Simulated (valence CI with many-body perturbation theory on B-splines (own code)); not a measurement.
# Level structure of Es XCIV

Computed by relativistic CI+MBPT: four valence electrons over a frozen Dirac-Fock core [He], radial functions for each j: 11 s, 11 p, 10 d, 8 f, 5 g, 2 h, with the one-electron correlation potential Σ1 (screened to all orders), the two-electron term Σ2, the three-electron term Σ3, Breit, model QED; selected single and double excitations, second order for the rest, scaled by the run's own slope (own B-spline code, finite nucleus).

No measured spectrum was set against this ion. As an estimate, large intervals hold to a few tenths of a per cent, small ones and those within an open d or f shell to about a per cent. Among the levels kept, up to 990 cm⁻¹ of a level comes from second order outside the variational space, and about a tenth of that is noise between levels of different J, which matters for small intervals.

Levels 91 to 135 of 160, with energies above the lowest level, (2s^2 2p1/2^2) J=0. "Leading %" is the weight of the configuration and term that name the level; weights of strongly mixed levels are sums over their largest components and can fall short. In the jj column 3d3/2^4 stands for four electrons in 3d with j = 3/2. Lifetimes count E1, E2, E3, M1 and M2 decay at the calculated energies, and are blank where another channel may lead or the interval is too uncertain; long ones can be off by a factor of two.

```
No.  Configuration  Term  J  E (eV)  Leading %  Lifetime                    Leading jj
 91        2s2p²3p   ³D°  3   29640         56   1.17 fs   2s 2p1/2 2p3/2 3p3/2 (99 %)
 92        2s2p²3p   ¹P°  1   29646         43    680 as  2s 2p1/2 2p3/2 3p3/2 (100 %)
 93        2s2p²3d    ⁵F  2   29678         43    510 as  2s 2p1/2 2p3/2 3d3/2 (100 %)
 94        2s2p²3d    ⁵D  1   29686         45    621 as  2s 2p1/2 2p3/2 3d3/2 (100 %)
 95        2s2p²3d    ⁵F  3   29688         44    587 as  2s 2p1/2 2p3/2 3d3/2 (100 %)
 96        2s2p²3d    ⁵D  0   29693         81   2.07 fs  2s 2p1/2 2p3/2 3d3/2 (100 %)
 97        2s2p²3d    ³G  4   29722         34   3.44 fs  2s 2p1/2 2p3/2 3d3/2 (100 %)
 98        2s²2p3d   ³F°  4   29727         98    174 fs       2s^2 2p3/2 3d5/2 (98 %)
 99        2s2p²3p   ³D°  3   29729         45    753 as   2s 2p1/2 2p3/2 3p3/2 (94 %)
100        2s2p²3p   ³D°  2   29731         33    794 as   2s 2p1/2 2p3/2 3p3/2 (93 %)
101        2s2p²3d    ³D  3   29731         34    165 as  2s 2p1/2 2p3/2 3d3/2 (100 %)
102        2s²2p3d   ¹D°  2   29740         32    342 as       2s^2 2p3/2 3d5/2 (71 %)
103        2s2p²3d    ³D  2   29742         35    143 as  2s 2p1/2 2p3/2 3d3/2 (100 %)
104        2s2p²3p   ³P°  0   29757         79   3.19 fs  2s 2p1/2 2p3/2 3p3/2 (100 %)
105        2s2p²3d    ³P  1   29758         34    136 as  2s 2p1/2 2p3/2 3d3/2 (100 %)
106        2s2p²3p   ³P°  1   29761         34    773 as   2s 2p1/2 2p3/2 3p3/2 (89 %)
107        2s2p²3p   ¹D°  2   29763         34    719 as   2s 2p1/2 2p3/2 3p3/2 (78 %)
108        2s²2p3d   ³D°  3   29764         50    160 as       2s^2 2p3/2 3d5/2 (70 %)
109        2s2p²3p   ³P°  1   29768         37   1.01 fs   2s 2p1/2 2p3/2 3p3/2 (90 %)
110        2s²2p4d   ³P°  2   29774         47    430 as       2s^2 2p1/2 4d5/2 (97 %)
111        2s²2p4d   ³F°  3   29779         34    248 as       2s^2 2p1/2 4d5/2 (76 %)
112        2s²2p4f    ³G  3   29780         61   1.33 fs       2s^2 2p1/2 4f5/2 (83 %)
113        2s²2p4f    ³F  2   29784         40    710 as       2s^2 2p1/2 4f5/2 (90 %)
114        2s²2p3d   ¹P°  1   29794         48    216 as       2s^2 2p3/2 3d5/2 (79 %)
115        2s2p²3d    ³F  2   29838         65    766 as   2s 2p1/2 2p3/2 3d3/2 (98 %)
116        2s2p²3d    ³G  3   29851         40    866 as   2s 2p1/2 2p3/2 3d3/2 (83 %)
117        2s2p²3d    ³D  1   29851         37    426 as  2s 2p1/2 2p3/2 3d3/2 (100 %)
118        2s²2p4f    ³G  4   29868         41    939 as      2s^2 2p1/2 4f7/2 (100 %)
119        2s²2p4f    ³D  3   29868         54    930 as       2s^2 2p1/2 4f7/2 (99 %)
120        2s2p²3d    ³D  1   29869         50    140 as  2s 2p1/2 2p3/2 3d3/2 (100 %)
121        2s2p²3d    ³F  2   29876         29    142 as   2s 2p1/2 2p3/2 3d3/2 (91 %)
122        2s2p²3d    ³P  0   29882         77    116 as  2s 2p1/2 2p3/2 3d3/2 (100 %)
123        2s2p²4p   ³P°  2   30032         38   5.67 fs      2s 2p1/2^2 4p3/2 (100 %)
124        2s2p²4p   ³D°  1   30035         29   1.06 fs      2s 2p1/2^2 4p3/2 (100 %)
125        2s2p²3d    ⁵D  4   30054         44   8.39 fs  2s 2p1/2 2p3/2 3d5/2 (100 %)
126        2s2p²4d    ³D  1   30068         49   1.31 fs       2s 2p1/2^2 4d3/2 (99 %)
127        2s2p²4d    ³D  2   30070         30   1.27 fs       2s 2p1/2^2 4d3/2 (99 %)
128        2s2p²3d    ³P  2   30090         28    228 as  2s 2p1/2 2p3/2 3d5/2 (100 %)
129        2s2p²3d    ³F  3   30093         37    145 as   2s 2p1/2 2p3/2 3d5/2 (99 %)
130        2s2p²3d    ³G  5   30094         65    574 fs  2s 2p1/2 2p3/2 3d5/2 (100 %)
131        2s2p²3d    ³D  1   30120         39    206 as   2s 2p1/2 2p3/2 3d5/2 (98 %)
132        2s2p²3d    ³D  3   30129         56    202 as   2s 2p1/2 2p3/2 3d5/2 (98 %)
133        2s2p²3d    ³F  4   30133         60    154 as  2s 2p1/2 2p3/2 3d5/2 (100 %)
134        2s2p²3d    ¹D  2   30142         36    224 as   2s 2p1/2 2p3/2 3d5/2 (98 %)
135        2s2p²3d    ³D  1   30160         36    204 as   2s 2p1/2 2p3/2 3d5/2 (90 %)
```

The calculation behind this took 1.7 min of wall time on one thread of Arm Neoverse V1. The host was shared with other jobs.
